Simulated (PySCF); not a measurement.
CH3F3SSi.
Numbering: `[F:1][C:2]([F:3])([F:4])[SiH2:5][SH:6]` (hydrogens: H7, H8 on Si5; H9 on S6)

All values: PBE0/pcSseg-1 and CAM-B3LYP/def2-SVPD (PySCF, non-relativistic), on one gas-phase PBE0-D3(BJ)/def2-SVP geometry that isn't relaxed in the solvent. The solvent is an IEF-PCM continuum (van der Waals radii × 1.2). The model holds no explicit solvent molecules, cavitation or dispersion.

Gas phase at PBE0/pcSseg-1: HOMO -8.03 eV, LUMO -0.18 eV, dipole 1.62 D.

**Question.** What does the continuum do to the energy, the frontier levels and the dipole at PBE0/pcSseg-1 in chloroform and methanol?

**Answer.** 
| solvent | ε | E(solvent) − E(gas) (kcal/mol) | polarisation term (kcal/mol) | distortion of the solute (kcal/mol) | HOMO (eV) | LUMO (eV) | dipole (D) |
| --- | --- | --- | --- | --- | --- | --- | --- |
| chloroform | 4.711 | -2.62 | -2.85 | 0.23 | -7.87 | 0.08 | 1.88 |
| methanol | 32.61 | -3.61 | -4.08 | 0.47 | -7.83 | 0.16 | 1.98 |

Polarisation term: ½ Σ q·V over the induced surface charges. Distortion: the rise of the solute's own energy as its density leaves the gas-phase optimum. From chloroform to methanol the lowering changes by a factor 1.38, Onsager's factor (ε − 1)/(2ε + 1) by 1.34 and ε itself by 6.9.

**Question.** Which radius a makes the point-dipole formula ΔE = −[(ε − 1)/(2ε + 1)]·μ²/a³ give the value in methanol, with the gas-phase dipole?

**Answer.** μ = 0.639 au and |ΔE| = 0.00575 Eh give a = 1.71 Å; the farthest nucleus lies 2.47 Å from the centroid of the nuclei, so such a sphere wouldn't even hold the nuclei. The formula assumes a rigid point dipole at the centre of a sphere.

**Question.** Which ESP-fitted charges (PBE0/pcSseg-1) respond most in chloroform (means over atoms taken as equivalent)?

**Answer.** 
| atoms | environment | gas (e) | solvent (e) | change |
| --- | --- | --- | --- | --- |
| S6 | sulfur bonded to Si and H | -0.278 | -0.323 | -0.045 |
| Si5 | SiH2 silicon | +0.146 | +0.180 | +0.034 |
| H9 | S–H hydrogen | +0.213 | +0.242 | +0.029 |
| C2 | CF3 carbon | +0.318 | +0.306 | -0.012 |
| F1/F3/F4 | fluorine of a CF3 group | -0.144 | -0.148 | -0.004 |
| H7/H8 | Si–H hydrogen | +0.016 | +0.019 | +0.003 |

Gas phase at CAM-B3LYP/def2-SVPD: HOMO -9.38 eV, LUMO 0.40 eV, dipole 1.82 D.

**Question.** What does the continuum do to the energy, the frontier levels and the dipole at CAM-B3LYP/def2-SVPD in chloroform?

**Answer.** 
```
   solvent      ε  E(solvent) − E(gas) (kcal/mol)  polarisation term (kcal/mol)  distortion of the solute (kcal/mol)  HOMO (eV)  LUMO (eV)  dipole (D)
chloroform  4.711                           -2.45                         -2.70                                 0.25      -9.20       0.65        2.11
```

**Question.** How does the static polarisability (CAM-B3LYP/def2-SVPD, frozen core, with the continuum's full static response) change?

**Answer.** 
```json
{"medium": "gas", "isotropic (au)": "62.8", "principal values (au)": "56.5, 59.5, 72.4", "⟨r²⟩ of the electrons (bohr²)": "925.8"}
{"medium": "chloroform", "isotropic (au)": "76.7", "principal values (au)": "70.1, 72.5, 87.6", "⟨r²⟩ of the electrons (bohr²)": "926.1"}
```

The isotropic value in chloroform is 1.22 times the gas-phase one; no cavity-field correction is applied. ⟨r²⟩ is taken about the centre of nuclear charge.

Conformer computed: `[F:1][C:2]([F:3])([F:4])[SiH2:5][SH:6]`: F1–C2–Si5–S6 -61°, H–S6–Si5–C2 -62°.

Wall time of the runs with 9 atoms in the input: PBE0/pcSseg-1 NMR shielding (3 runs), 16 to 20 s each; TDDFT CAM-B3LYP/def2-SVPD (2 runs), 32 to 83 s each. They ran on one thread of Arm Neoverse N1. Each time covers all that its run computed. The hosts were shared with other jobs, which can slow a run.
